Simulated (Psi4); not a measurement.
C2Cl3, doublet, at a GFN2-xTB geometry.

The Psi4 input:
```
memory 2 GB

molecule {
0 2
C    -0.01280289    0.20464514    1.02473773
C     0.00168582    0.32335442   -0.26381268
Cl   -0.02139799   -0.94010326    2.18439863
Cl    0.02057196   -1.07353155   -1.37258546
Cl    0.00474969    1.82728202   -1.08037495
}

set {
  basis cc-pvqz
  reference uks
}

energy('cam-b3lyp')
print_variables()
```

What <S^2> does CAM-B3LYP/cc-pVQZ run with Psi4 give?

0.764

What is the computed total energy (CAM-B3LYP/cc-pVQZ)?

-1456.7995 Eh

Predict the dipole moment from CAM-B3LYP/cc-pVQZ.

1.09 D

These values belong to the state on which the SCF converged, which isn't shown to be the lowest.
